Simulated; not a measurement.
Reactions of CH$_{2}$BrFOSi, SMILES `FC1(Br)O[SiH2]1`.

Isolated molecules relaxed with PBE0-D4/def2-TZVP; ΔE leaves out vibrations. CCSD(T)/CBS is the MP2 limit (def2-TZVPP, def2-QZVPP) plus CCSD(T) − MP2 in def2-TZVPP, frozen cores. This one scheme is used for every species, atoms too. For atomizations the MP2-based limit and the directly extrapolated one differ by several kJ/mol either way, and by 10 to 25 for some Ge, Se and Sn compounds, so smaller differences from it don't rank the levels. No spin–orbit coupling; open shells (•) take unrestricted orbitals. Spin–orbit coupling would lower the free atoms: a little for C, F, O, Si; clearly for Br. For Br outer-core shells are correlated without core-valence functions, so the limit isn't a true one: a few kJ/mol of doubt a bond, and 10 to 20 or more in all where bonds break to atoms. Scalar relativity is left out up to krypton. One conformer a species, not always the lowest.

Task: Order these by ΔE at CCSD(T)/CBS, lowest first. (Best estimate.)
A. `FC1(Br)O[SiH2]1` + H₂ → `BrC1O[SiH2]1` + H–F
B. `FC1(Br)O[SiH2]1` + HCl → `ClC1(Br)O[SiH2]1` + H–F
C. `FC1(Br)O[SiH2]1` + NH₃ → `NC1(F)O[SiH2]1` + HBr
D. `FC1(Br)O[SiH2]1` → Br• + C• + F• + 2 H• + O• + Si•
E. `FC1(Br)O[SiH2]1` + HCl → `FC1(Cl)O[SiH2]1` + HBr

Result: A (-93.2 kJ/mol), C (-23.2 kJ/mol), B (-7.9 kJ/mol), E (+3.0 kJ/mol), D (+2372.1 kJ/mol).

Largest T1 diagnostic: 0.014, for `FC1(Cl)O[SiH2]1`.

Wall times of runs on species here (2 to 9 atoms): CCSD(T)/def2-QZVPP single point (5 runs), 0.15 to 10 s each on 2 threads; PBE0-D4/def2-TZVP vibrational analysis (10 runs), 0.15 s to 3.3 min each on 2 to 4 threads. They ran on various AMD EPYC, Arm Neoverse and Intel Xeon processors (where recorded). Some hosts were shared with other jobs. The program was a development build.
